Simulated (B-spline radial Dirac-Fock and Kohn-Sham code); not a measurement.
**Photoelectron lines of F at 689 eV**

System: atomic fluorine, configuration 1s2 2s2 2p5.

The run's input, task.json:

```json
{"items": [{
  "Z": 9,
  "q": 0,
  "cfg": [[1, 0, 2], [2, 0, 2], [2, 1, 5]],
  "A": 19,
  "rrms": 2.8976,
  "do": ["binding", "quiet", "photo"],
  "hv": [39.6, 61.4, 95.0, 105.0, 139.0, 151.0, 172.0, 178.0, 205.0, 274.0, 296.0, 340.0, 689.0, 924.0, 1190.0, 2330.0, 2760.0, 2820.0, 4160.0, 7080.0, 46700.0, 48800.0, 56000.0, 56100.0]
}]}
```

Command: `python xray_run.py task.json out`

The computed values come from a B-spline atomic structure program: independent-particle photoionisation in a Dirac-Hartree-Slater potential with a Latter tail, all multipoles, thresholds from Dirac-Fock ΔSCF. The asymmetry parameter β is from the dipole term alone. Kinetic energies are from the vacuum level. Open shells are spread statistically over j, without multiplet splitting.

The last column is dσ/dΩ = σ/(4π) · [1 − (β/2) P₂(cos θ)] at θ = 90° from the beam of unpolarised light.

| subshell | electrons | binding (eV) | kinetic (eV) | σ (kb) | β | dσ/dΩ (kb/sr) |
| --- | --- | --- | --- | --- | --- | --- |
| 2s | 2 | 40.12 | 648.9 | 18.7 | 2.00 | 2.23 |
| 2p1/2 | 1.67 | 17.16 | 671.8 | 2.92 | 0.96 | 0.288 |
| 2p3/2 | 3.33 | 17.08 | 671.9 | 5.77 | 0.96 | 0.569 |

Branching ratios of the spin-orbit partners (statistical value in brackets): 2p 1.98 (2.00).

Run: 2.3 s of CPU time on 1 thread of Intel(R) Xeon(R) Platinum 8488C (shared host), peak memory 0.32 GiB.
